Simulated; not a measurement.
Isolated molecules relaxed with PBE0-D4/def2-TZVP; ΔE leaves out vibrations. CBS: MP2 limit from def2 TZ/QZ plus the TZ coupled-cluster correction, frozen cores. DFT in def2-TZVPP. B3LYP here is the variant with VWN-RPA as its local correlation; programs differ in this. HSE06 is defined as in plane-wave codes. For Ga, Se outer-core shells are correlated without core-valence functions, which leaves a few kJ/mol of doubt a bond. Scalar relativity is left out up to krypton. One conformer a species, not always the lowest.

`[Cl][Ga]([Cl])[SeH]` + `C=CF` → `C=C(F)[SeH]` + `[Cl][GaH][Cl]`  (formal exchange of groups at the Se–Ga bond)

```
             level  ΔE (kJ/mol)  difference from CCSD(T)/CBS
       LDA (SPW92)        131.0                        -17.9
            PBE-D4        138.1                        -10.8
         revPBE-D4        134.9                        -14.0
           BLYP-D4        138.8                        -10.1
         r2SCAN-D4        143.1                         -5.8
           PBE0-D4        145.5                         -3.4
          B3LYP-D4        145.2                         -3.7
        r2SCANh-D4        145.6                         -3.3
        r2SCAN0-D4        149.0                          0.1
          HSE06-D4        145.8                         -3.1
          BHLYP-D4        154.7                          5.8
      CAM-B3LYP-D4        143.2                         -5.7
           ωB97X-V        141.1                         -7.8
            B2PLYP        146.3                         -2.6
               PBE        137.3                        -11.6
            revPBE        138.3                        -10.6
              BLYP        138.5                        -10.4
            r2SCAN        142.9                         -6.0
           r2SCANh        145.3                         -3.6
           r2SCAN0        148.6                         -0.3
             HSE06        144.7                         -4.2
             BHLYP        151.0                          2.1
         CAM-B3LYP        141.8                         -7.1
           LC-ωPBE        140.8                         -8.1
RPA@PBE/def2-TZVPP        141.2                         -7.7
       HF/def2-SVP        162.1                         13.2
      MP2/def2-SVP        154.9                          6.0
     CCSD/def2-SVP        154.8                          5.9
  CCSD(T)/def2-SVP        152.6                          3.7
     HF/def2-TZVPP        159.7                         10.8
    MP2/def2-TZVPP        148.3                         -0.6
SCS-MP2/def2-TZVPP        146.2                         -2.7
   CCSD/def2-TZVPP        148.7                         -0.2
CCSD(T)/def2-TZVPP        146.7                         -2.2
     HF/def2-QZVPP        157.9                          9.0
    MP2/def2-QZVPP        148.9                          0.0
SCS-MP2/def2-QZVPP        146.5                         -2.4
      HF/CBS(def2)        157.6                          8.7
     MP2/CBS(def2)        150.5                          1.6
    CCSD/CBS(def2)        150.9                          2.0
       CCSD(T)/CBS        148.9                            0
```

Largest T1 diagnostic among the species: 0.012.

From BLYP to BHLYP (50 % exact exchange), in def2-TZVPP and without D4, ΔE moves by +12.5 kJ/mol. Leaving LDA and LC-ωPBE aside and taking each functional with its dispersion term where it has one, the values, not all of them listed here, spread over 19.9 kJ/mol, from B97M-V to BHLYP-D4. LDA lies −6.3 kJ/mol from PBE without D4.

CCSD(T)/CBS has its own doubt, a few kJ/mol and more with outer-core shells, so smaller differences from it don't rank the levels.

Wall-clock times of runs on species here (4 to 7 atoms): BLYP-D4/def2-TZVPP single point (4 runs), 0.9 to 2.3 s each on 2 to 4 threads; PBE0-D4/def2-TZVPP single point (4 runs), 1.1 to 3.7 s each on 2 to 4 threads; HSE06-D4/def2-TZVPP single point (2 runs), 1.1 to 4.1 s each on 2 threads; r2SCAN0-D4/def2-TZVPP single point (4 runs), 2 to 8 s each on 2 to 4 threads; wB97X-V/def2-TZVPP single point (4 runs), 3.3 to 9.5 s each on 2 to 4 threads; PBE0-D4/def2-TZVP vibrational analysis (4 runs), 30 to 81 s each on 2 to 4 threads. The processor was Arm Neoverse V2 (where recorded). Some hosts were shared, and the program was a development build.
